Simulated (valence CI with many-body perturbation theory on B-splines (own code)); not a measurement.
Values are calculated unless marked as measured or tabulated.
# Fl65+: magnetic and hyperfine properties of the levels

Method: configuration interaction combined with many-body perturbation theory (CI+MBPT): three valence electrons over a frozen Dirac-Fock core [Kr] 4d10, a basis of 8 s, 8 p, 9 d, 9 f, 6 g, 3 h, 2 i functions for each j, with the one-electron correlation potential Σ1, the two-electron term Σ2, the three-electron term Σ3, Breit, model QED; selected CI, second order for the rest (own B-spline code, finite nucleus).

The last digits are not significant, and no measured levels were compared; by estimate large intervals hold to a few tenths of a per cent, small ones and those within an open d or f shell to about a per cent. Core correlation moves these levels by up to 13000 cm⁻¹, and in measured spectra 5 to 20 % of such shifts remained as error; rates that hang on mixing are uncertain with them. Only levels of the ground parity were solved; by the run's estimate the other parity begins above the list, which can be wrong where configurations are misplaced. The start configuration was taken from a lighter ion of the sequence.

A/g_I is the dipole constant over the nuclear g factor μ/I (μ in nuclear magnetons, uniformly magnetised nucleus), B/Q the quadrupole constant per barn. Both hold the static response of the core; the bare values leave it out. Large factors of s and p1/2 electrons are usually good to 5 to 10 %; those of open d and f shells near neutrality can be off by tens of per cent, and small factors of p3/2, d and f electrons come from cancelling terms and can be off by a factor of two or in sign, in half-filled shells by more. B is blank for J = 1/2, where it vanishes, and for nearly pure S terms. Energies count from the lowest level.

Levels are named by their leading jj configuration (3d3/2^4 stands for four electrons in 3d with j = 3/2), which in mixed levels can hold well under half, so a name can repeat and another be missing. Letters in brackets count levels of one name in rising energy.

```
                     Level  E (eV)      g  A/g_I (MHz)  A/g_I bare  B/Q (MHz/b)  B/Q bare
           (4f5/2^3) J=9/2    0.00  0.822        31900       31700         2250      2030
           (4f5/2^3) J=3/2   10.55  0.817        32100       31800        -1190     -1060
           (4f5/2^3) J=5/2   17.53  0.818        32000       31700         1370      1250
(4f5/2^2 4f7/2) J=11/2 [a]   46.86  0.975        23700       24400        10600      9200
 (4f5/2^2 4f7/2) J=9/2 [a]   52.01  0.982        23800       24700        -9970     -8950
    (4f5/2^2 4f7/2) J=13/2   56.09  0.984        23700       24500        39600     35000
 (4f5/2^2 4f7/2) J=5/2 [a]   56.33  1.000        22100       22800       -21800    -19500
 (4f5/2^2 4f7/2) J=7/2 [a]   56.73  0.976        24100       24800       -25000    -22300
 (4f5/2^2 4f7/2) J=3/2 [a]   56.76  1.222        11100       13300       -13400    -12300
    (4f5/2^2 4f7/2) J=15/2   60.70  0.996        23300       24200        67100     59200
 (4f5/2^2 4f7/2) J=7/2 [b]   61.93  1.063        18700       19800        10100      8590
 (4f5/2^2 4f7/2) J=5/2 [b]   64.49  1.066        19200       20500        25700     23000
     (4f5/2^2 4f7/2) J=1/2   64.57  0.205        69100       66200                       
 (4f5/2^2 4f7/2) J=3/2 [b]   64.66  1.026        21800       23000         8240      7540
(4f5/2^2 4f7/2) J=11/2 [b]   64.88  1.023        21400       22400        25900     22400
 (4f5/2^2 4f7/2) J=9/2 [b]   69.51  1.042        20200       21300        30400     26700
 (4f5/2^2 4f7/2) J=7/2 [c]   86.19  1.162        14400       16400        64400     56900
(4f5/2 4f7/2^2) J=13/2 [a]   97.50  1.058        18800       19900        22300     19400
 (4f5/2 4f7/2^2) J=9/2 [a]  103.23  1.063        19400       20700       -16000    -14000
    (4f5/2 4f7/2^2) J=15/2  104.61  1.069        18800       20000        45400     39700
(4f5/2 4f7/2^2) J=11/2 [a]  104.74  1.097        16700       18000         3120      2210
 (4f5/2 4f7/2^2) J=7/2 [a]  105.20  1.072        18100       19200       -24500    -21700
 (4f5/2 4f7/2^2) J=3/2 [a]  106.74  1.295         5220        7450        -4440     -3710
 (4f5/2 4f7/2^2) J=9/2 [b]  109.91  1.114        15500       16800        15000     13100
 (4f5/2 4f7/2^2) J=5/2 [a]  109.94  1.160        13600       15400       -26900    -23900
     (4f5/2 4f7/2^2) J=1/2  112.59  0.433        54200       52000                       
(4f5/2 4f7/2^2) J=11/2 [b]  112.75  1.067        19200       20600         8580      7520
(4f5/2 4f7/2^2) J=13/2 [b]  113.12  1.042        20300       21400        32400     28900
    (4f5/2 4f7/2^2) J=17/2  114.23  1.047        19800       20900        85100     75300
 (4f5/2 4f7/2^2) J=3/2 [b]  115.66  0.993        23000       23800        21500     18800
 (4f5/2 4f7/2^2) J=5/2 [b]  117.38  0.958        25700       26500        -2020     -1450
 (4f5/2 4f7/2^2) J=7/2 [b]  119.21  1.223         8260        9840        54500     48100
 (4f5/2 4f7/2^2) J=9/2 [c]  123.51  1.047        20600       21900        15100     13600
 (4f5/2 4f7/2^2) J=7/2 [c]  127.65  1.024        22300       23600        17200     15300
 (4f5/2 4f7/2^2) J=5/2 [c]  140.51  0.931        27900       28800        56100     49600
          (4f7/2^3) J=15/2  150.87  1.108        15600       16800        34800     30500
           (4f7/2^3) J=9/2  156.02  1.122        15300       16700       -18100    -15700
          (4f7/2^3) J=11/2  159.58  1.123        15200       16700         5950      5260
           (4f7/2^3) J=3/2  160.49  1.111        15500       16700       -25800    -22500
           (4f7/2^3) J=5/2  171.31  1.071        17000       17800        43100     37700
```

The calculation behind this needed 99 s of wall time on one thread of Arm Neoverse V1. The host was shared with other jobs.
